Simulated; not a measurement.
Input: A basis named .json is the Basis Set Exchange file of that set.

Input:
```yaml
crystal:
  periodic: [false, false, false]
  atoms:
    - {symbol: S, position_ang: [-0.92221320, 0.05614290, 0.47181313]}
    - {symbol: S, position_ang: [0.92278838, 0.05434478, -0.47089818]}
    - {symbol: H, position_ang: [-1.53509157, -0.87361723, -0.28708287]}
    - {symbol: H, position_ang: [1.52588870, -0.89418562, 0.27244361]}
basis:
  gaussian:
    orbitals: aug-cc-pV_D+d_Z.json
total_charge: 1
magnetization: {spin_polarized: true, initial_magnetization: 1}
correlation: {method: ccsd_t, electrons: outside_noble_gas}
```

Q: Which total energy does the run end on?

A: -796.21463 Eh (CCSD(T)/aug-cc-pV(D+d)Z). The basis has 82 functions.
